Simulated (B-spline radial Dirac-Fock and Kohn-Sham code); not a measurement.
**Neutral oganesson: differential elastic cross section for positrons at 1.09 keV**

Level of theory: relativistic (Dirac) partial waves in the static field of the Dirac-Fock atom, without polarisation or absorption potentials; a radial atomic solver.

Input file task.json (cfg lists n, l and occupation; rrms is the nuclear radius in fm):

```json
{"items": [{
  "Z": 118,
  "q": 0,
  "cfg": [[1, 0, 2], [2, 0, 2], [2, 1, 6], [3, 0, 2], [3, 1, 6], [3, 2, 10], [4, 0, 2], [4, 1, 6], [4, 2, 10], [4, 3, 14], [5, 0, 2], [5, 1, 6], [5, 2, 10], [5, 3, 14], [6, 0, 2], [6, 1, 6], [6, 2, 10], [7, 0, 2], [7, 1, 6]],
  "A": 295,
  "rrms": 6.1352,
  "do": "elastic",
  "energies": [[1090.0, 1]],
  "theta": [0, 1, 2, 3, 5, 7, 10, 15, 20, 25, 30, 40, 50, 60, 70, 80, 90, 100, 110, 120, 130, 140, 150, 160, 170, 180]
}]}
```

Launch: `python xray2_run.py task.json out`

```
θ (°)  dσ/dΩ (Å²/sr)
    0           67.7
    1           65.2
    2           58.5
    3           49.2
    5           30.0
    7           16.3
   10           6.53
   15           2.02
   20          0.932
   25          0.524
   30          0.327
   40          0.154
   50         0.0860
   60         0.0539
   70         0.0366
   80         0.0265
   90         0.0202
  100         0.0161
  110         0.0133
  120         0.0113
  130        0.00991
  140        0.00892
  150        0.00824
  160        0.00779
  170        0.00753
  180        0.00745
```

The total elastic cross section is 3.46 Å², the first transport cross section 0.309 Å² and the second, weighted with (3/2) sin²θ, 0.569 Å². The mean deflection is ⟨1 − cos θ⟩ = 0.0893, and 2.2 % of the collisions scatter beyond 90°.

Values without a named source are computed, but for edge energies of neutral atoms, which are taken from tables.
